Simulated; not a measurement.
Values are calculated unless marked as measured or tabulated.
The beryllium ion Be3+, configuration 2p1 (not the ground configuration). Level of theory: scalar-relativistic Kohn-Sham, PBE, spin-polarised, spherical densities, point nucleus; open shells are filled with parallel spins first (a radial shooting solver on a logarithmic mesh with Libxc functionals).

Unscreened Slater integrals over Kohn-Sham orbitals (hartree). They are taken over the spin-up orbitals. Empty in this configuration: 1s.

| integral | value |
|---|---|
| F0(2p,2p) | 0.72574 |
| F2(2p,2p) | 0.35161 |
| F0(2p,1s) | 0.96804 |
| G1(2p,1s) | 0.21045 |
| F0(1s,1s) | 2.4475 |

Derived for the open shells (J is the average intra-shell exchange parameter used in DFT+U). 2p: J = F2/5 = 0.07032 hartree.

Run time: the calculation behind this took 0.06 s of wall time on one thread (processor not recorded).
